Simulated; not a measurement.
The numbers below are computed, except where a source is named.
The actinium ion Ac4+, configuration [Xe] 4f14 5d9 6s2 6p5 6d1 (not the ground configuration).

Code: a radial shooting solver on a logarithmic mesh with Libxc functionals. Model: Dirac Kohn-Sham, PBE, spin-unpolarised, spherical densities, point nucleus; open shells fill j = l - 1/2 first.

Energy parts (hartree):
total: -25780.0815
kinetic: 31098.2723
electron-nucleus: -65975.5141
Hartree: 9546.0673
exchange-correlation: -448.9070

Orbitals (lengths in bohr, moments of r in powers of bohr; r(max) is where P^2 peaks):
| orbital | occ. | eigenvalue (hartree) | r(max) | <r^4> | <r> | <1/r> | small-component weight |
|---|---|---|---|---|---|---|---|
| 1s1/2 | 2 | -3929.879 | 0.008600 | 2.327e-07 | 0.01432 | 116.1 | 1.18e-01 |
| 2s1/2 | 2 | -726.0727 | 0.05100 | 0.00003214 | 0.05941 | 29.12 | 2.77e-02 |
| 2p1/2 | 2 | -699.2606 | 0.03671 | 0.00001858 | 0.04832 | 29.01 | 2.78e-02 |
| 2p3/2 | 4 | -579.7728 | 0.04527 | 0.00003335 | 0.05815 | 21.93 | 2.38e-02 |
| 3s1/2 | 2 | -182.2819 | 0.1438 | 0.001147 | 0.1545 | 10.62 | 9.44e-03 |
| 3p1/2 | 2 | -170.1478 | 0.1334 | 0.0009797 | 0.1455 | 10.52 | 9.39e-03 |
| 3p3/2 | 4 | -142.8605 | 0.1504 | 0.001502 | 0.1632 | 8.649 | 8.22e-03 |
| 3d3/2 | 4 | -123.4848 | 0.1160 | 0.0009601 | 0.1410 | 8.552 | 8.11e-03 |
| 3d5/2 | 6 | -117.8585 | 0.1206 | 0.001087 | 0.1463 | 8.163 | 7.81e-03 |
| 4s1/2 | 2 | -46.54099 | 0.3208 | 0.02376 | 0.3374 | 4.542 | 3.37e-03 |
| 4p1/2 | 2 | -41.13838 | 0.3172 | 0.02446 | 0.3365 | 4.428 | 3.27e-03 |
| 4p3/2 | 4 | -34.14629 | 0.3507 | 0.03626 | 0.3723 | 3.785 | 2.82e-03 |
| 4d3/2 | 4 | -25.49371 | 0.3392 | 0.03901 | 0.3709 | 3.601 | 2.61e-03 |
| 4d5/2 | 6 | -24.19786 | 0.3490 | 0.04360 | 0.3818 | 3.465 | 2.50e-03 |
| 4f5/2 | 6 | -12.85985 | 0.2999 | 0.05025 | 0.3758 | 3.182 | 2.16e-03 |
| 4f7/2 | 8 | -12.53320 | 0.3042 | 0.05310 | 0.3813 | 3.131 | 2.11e-03 |
| 5s1/2 | 2 | -11.24327 | 0.6741 | 0.4523 | 0.7125 | 1.989 | 1.04e-03 |
| 5p1/2 | 2 | -9.20495 | 0.6966 | 0.5545 | 0.7447 | 1.877 | 9.54e-04 |
| 5p3/2 | 4 | -7.61771 | 0.7678 | 0.8250 | 0.8227 | 1.645 | 8.08e-04 |
| 5d3/2 | 4 | -4.63452 | 0.8387 | 1.462 | 0.9313 | 1.423 | 6.30e-04 |
| 5d5/2 | 5 | -4.39965 | 0.8624 | 1.644 | 0.9589 | 1.375 | 5.98e-04 |
| 6s1/2 | 2 | -2.87363 | 1.434 | 9.738 | 1.539 | 0.8634 | 2.69e-04 |
| 6p1/2 | 2 | -2.26506 | 1.560 | 14.65 | 1.696 | 0.7755 | 2.22e-04 |
| 6p3/2 | 3 | -1.96624 | 1.726 | 21.78 | 1.875 | 0.6891 | 1.85e-04 |
| 5f5/2 | 0 | -1.38903 | 1.150 | 11.30 | 1.454 | 0.8936 | 2.72e-04 |
| 5f7/2 | 0 | -1.36324 | 1.169 | 12.06 | 1.478 | 0.8778 | 2.63e-04 |
| 6d3/2 | 1 | -1.20436 | 2.156 | 61.34 | 2.404 | 0.5313 | 1.15e-04 |
| 6d5/2 | 0 | -1.17044 | 2.216 | 67.81 | 2.467 | 0.5167 | 1.10e-04 |
| 7s1/2 | 0 | -1.08517 | 3.036 | 169.2 | 3.175 | 0.4075 | 7.69e-05 |

The highest occupied level is 6d3/2 at -32.772 eV. The configuration is held as typed, so some empty levels lie below it. The density falls to 0.001 e/bohr^3 at r = 3.74 bohr. Summed over all electrons, <r^2> = 50.14 bohr^2, which gives a Langevin (diamagnetic) susceptibility term of -39.7 x 10^-6 cm^3/mol.

Time and hardware: the run behind this took 0.24 s (wall time) on one thread (processor not recorded).
